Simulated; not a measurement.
Geometry optimisation, DFT LDA, scalar-relativistic, plane waves, PAW.

The input (input.yaml):

```yaml
crystal:
  lattice:
    - [7.14, 0.0, 0.0]
    - [-3.57, 6.183421, 0.0]
    - [0.0, 0.0, 14.9]
  atoms:
    - { symbol: Pt, position: [0.0, 0.0, 0.1644295] }
    - { symbol: S, position: [0.3333333, 0.1666667, 0.261745] }
    - { symbol: S, position: [0.1666667, 0.3333333, 0.0671141] }
    - { symbol: Pt, position: [0.0, 0.5, 0.1644295] }
    - { symbol: S, position: [0.3333333, 0.6666667, 0.261745] }
    - { symbol: S, position: [0.1666667, 0.8333333, 0.0671141] }
    - { symbol: Pt, position: [0.5, 0.0, 0.1644295] }
    - { symbol: S, position: [0.8333333, 0.1666667, 0.261745] }
    - { symbol: S, position: [0.6666667, 0.3333333, 0.0671141] }
    - { symbol: Pt, position: [0.5, 0.5, 0.1644295] }
    - { symbol: S, position: [0.8333333, 0.6666667, 0.261745] }
    - { symbol: S, position: [0.6666667, 0.8333333, 0.0671141] }
    - { symbol: C, position: [0.0105619, 0.0076911, 0.309396], spin: 1.0 }
    - { symbol: H, position: [0.0186378, 0.0120805, 0.3832215] }
magnetization:
  spin_polarized: true
basis:
  ecutwfc: 420.0
kpoints:
  mp_grid: { grid: [2, 2, 1] }
hamiltonian:
  xc: lda
scf:
  occupations: { method: gaussian, width: 0.05 }
  lower_state_search: "off"
relax:
  f_tol: 0.03
  max_steps: 60
  adjacent_minimum: "off"
output:
  write_density: true
  write_potential: true
  elf: true
  volumetric_format: npy
```

Launched with:

```bash
$ dft run input.yaml --threads 2 --pin off --max-ram 5120MiB --backend cpu --events-out ev --progress --plain --runs-dir out
```

Problem. Where does it end, and by what steps?

Solution. The forces met the threshold. Limits of this set-up: coarse k mesh, slab without dipole correction, a typed lattice constant that wasn't relaxed here. After 13 steps the energy has fallen by 5.747 eV; C13 moved furthest, 0.94 Å.

```csv
step,energy less start (eV),largest force component (eV/Å),accepted
0,0.0000,2.835,yes
1,-1.9796,1.227,yes
2,-2.4920,0.929,yes
3,-2.7513,1.544,yes
4,-3.3150,1.688,yes
5,-3.8886,3.544,yes
6,-4.5859,1.511,yes
7,-5.2672,1.641,yes
8,-5.5657,1.604,yes
9,-5.6643,1.070,yes
10,-5.7389,0.285,yes
11,-5.7462,0.049,yes
12,-5.7466,0.071,yes
13,-5.7469,0.007,yes
```

```xyz
14
Lattice="7.1400 0.0000 0.0000 -3.5700 6.1834 0.0000 0.0000 0.0000 14.9000" Properties=species:S:1:pos:R:3
Pt -0.238 -0.134 2.546
S 2.178 1.261 4.026
S -0.098 1.944 1.387
Pt -1.875 3.043 2.529
S -0.081 4.079 3.688
S -1.938 5.131 1.387
Pt 3.474 -0.024 2.497
S 5.207 0.982 3.710
S 3.499 2.023 1.300
Pt 1.714 3.025 2.496
S 3.451 4.023 3.709
S 1.580 5.037 1.189
C 0.756 0.440 4.130
H 0.359 0.208 5.127
```

Whether the end is a true minimum wasn't checked by a vibrational analysis.

The run took 2.8 min on 2 threads of Intel(R) Xeon(R) 6975P-C (Granite Rapids) (shared host), peak memory 1.1 GiB.
